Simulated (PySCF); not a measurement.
C₄H₄OSe, SMILES [Se]1CC(C1=C)=O. Atoms are numbered in the order given.

```xyz
10

C      2.0089     1.1255     0.0000
C      0.7848     0.5902     0.0000
Se     0.0421    -1.1933     0.0000
C     -1.5111     0.0668     0.0000
C     -0.5535     1.2693     0.0000
O     -0.8195     2.4399     0.0000
H      2.1034     2.2157     0.0000
H      2.9201     0.5235     0.0000
H     -2.1366     0.0022     0.9018
H     -2.1366     0.0022    -0.9018
```
Charge 0, spin multiplicity 1.

Coordinates come from a B3LYP-D3(BJ)/def2-SVP optimisation. The structure was generated by enumeration, and PubChem lists no compound with its InChIKey, so it may never have been made.

Computed with PBE/def2-TZVP (PySCF).

ESP charges are fitted to the potential on shells at 1.4 to 2.0 van der Waals radii. Atomic charges (e):

```
atom  Löwdin    IAO  Mulliken  ESP fit  meta-Löwdin
----  ------  -----  --------  -------  -----------
C1         ?  -0.31     -0.28    -0.51        -0.26
C2         ?  -0.17     -0.03     0.00        -0.13
Se3        ?   0.18      0.05     0.01         0.14
C4     -0.33  -0.42     -0.24    -0.64        -0.34
C5     -0.37   0.37      0.13     0.58         0.35
O6      0.19  -0.35     -0.20    -0.41        -0.35
H7         ?   0.18      0.15     0.21         0.15
H8         ?   0.17      0.14     0.25         0.14
H9      0.14   0.18      0.14     0.25         0.15
H10     0.14   0.18      0.14     0.25         0.15
```

Q: Some entries are withheld; supply them. (The exact figures need the calculation; the answer reports its results.)

A: 
- C1, Löwdin: -0.17
- C2, Löwdin: -0.34
- Se3, Löwdin: 0.49
- H7, Löwdin: 0.14
- H8, Löwdin: 0.13

Q: Give the Mayer and Wiberg (Löwdin basis) orders of the bonds. (An estimate is asked for; the answer gives what the named calculation found.)

A: 
| bond | Mayer | Wiberg |
|---|---|---|
| C1–C2 | 1.73 | 2.04 |
| C2–Se3 | 1.09 | 1.36 |
| Se3–C4 | 1.04 | 1.28 |
| C2–C5 | 0.98 | 1.17 |
| C4–C5 | 0.99 | 1.18 |
| C5–O6 | 2.13 | 2.70 |
| C1–H7 | 0.93 | 0.86 |
| C1–H8 | 0.95 | 0.89 |
| C4–H9 | 0.93 | 0.88 |
| C4–H10 | 0.93 | 0.88 |
